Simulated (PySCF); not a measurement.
C6H10O2.
Structure used (GFN2-xTB), in Å, numbered top down from 1:
```xyz
18
C6H10O2 angstrom
C     -3.159   -0.418    0.375
C     -1.963   -0.053   -0.495
C     -0.745    0.265    0.343
O     -0.765    0.711    1.460
O      0.375    0.000   -0.340
C      1.613    0.275    0.281
C      2.728    0.740   -0.600
C      2.749   -0.647   -0.027
H     -4.053   -0.521   -0.234
H     -2.980   -1.355    0.895
H     -3.323    0.357    1.119
H     -2.188    0.843   -1.079
H     -1.711   -0.853   -1.192
H      1.494    0.686    1.276
H      3.411    1.477   -0.208
H      2.514    0.843   -1.652
H      3.445   -0.878    0.764
H      2.549   -1.467   -0.699
```

Level of theory: TDDFT PBE0/def2-SVPD, vertical, gas phase, core orbitals frozen in the response (PySCF).

Problem. What does the calculation give for the low-lying excited states?

Solution. 

```json
{"state": "S1", "E (eV)": "6.02", "E (kJ/mol)": "581", "λ (nm)": "205.8", "f": "0.0006", "main configurations (H = HOMO, L = LUMO)": "H-1→L (93%)"}
{"state": "S2", "E (eV)": "7.14", "E (kJ/mol)": "689", "λ (nm)": "173.5", "f": "0.192", "main configurations (H = HOMO, L = LUMO)": "H→L (96%)"}
{"state": "S3", "E (eV)": "7.59", "E (kJ/mol)": "732", "λ (nm)": "163.4", "f": "0.0087", "main configurations (H = HOMO, L = LUMO)": "H→L+1 (90%)"}
{"state": "S4", "E (eV)": "7.71", "E (kJ/mol)": "744", "λ (nm)": "160.8", "f": "0.040", "main configurations (H = HOMO, L = LUMO)": "H-1→L+1 (87%)"}
{"state": "S5", "E (eV)": "8.02", "E (kJ/mol)": "774", "λ (nm)": "154.6", "f": "0.012", "main configurations (H = HOMO, L = LUMO)": "H→L+2 (77%)"}
{"state": "S6", "E (eV)": "8.04", "E (kJ/mol)": "775", "λ (nm)": "154.3", "f": "0.0003", "main configurations (H = HOMO, L = LUMO)": "H-2→L (87%)"}
{"state": "S7", "E (eV)": "8.17", "E (kJ/mol)": "788", "λ (nm)": "151.8", "f": "0.012", "main configurations (H = HOMO, L = LUMO)": "H→L+4 (68%), H→L+3 (16%)"}
{"state": "S8", "E (eV)": "8.23", "E (kJ/mol)": "795", "λ (nm)": "150.6", "f": "0.0093", "main configurations (H = HOMO, L = LUMO)": "H→L+3 (79%), H→L+4 (18%)"}
```

Triplets, Tamm–Dancoff:

```json
{"state": "T1", "E (eV)": "5.48", "λ (nm)": "226.1", "main configurations (H = HOMO, L = LUMO)": "H-1→L (91%)"}
{"state": "T2", "E (eV)": "5.89", "λ (nm)": "210.4", "main configurations (H = HOMO, L = LUMO)": "H→L (73%), H-3→L (10%)"}
{"state": "T3", "E (eV)": "7.38", "λ (nm)": "168.0", "main configurations (H = HOMO, L = LUMO)": "H-3→L (42%), H→L (22%)"}
```

The lowest singlet lies at 6.02 eV (206 nm, ultraviolet) and is very weak; its leading configuration is HOMO-1→LUMO (93%). The strongest level in the table is S2 at 7.14 eV (174 nm, f = 0.192). Löwdin shares by element: HOMO carbon 50% or more, oxygen 28% or more (atoms not listed hold the other 22%); LUMO carbon 44% or more, oxygen 37% (atoms not listed hold the other 19%). Of the 8 states listed, 4 reach f = 0.01 and 1 stays under 0.0005. The listed states span 2.21 eV, and the widest gap between neighbours is 1.12 eV (S1 to S2). Weighted by f, the mean energy of these states is 7.36 eV. No computed singlet lies in the visible range (380 to 750 nm); the lowest, at 206 nm, stands 2.76 eV above its violet end (3.26 eV). The window holds the lowest 8 singlets.

One conformer stands for the species.

Cost: the TDDFT PBE0/def2-SVPD run behind this (18 atoms in its input) took 54 s of wall time on one thread of Arm Neoverse V1, with a peak memory of 0.94 GiB. The host was shared with other jobs.
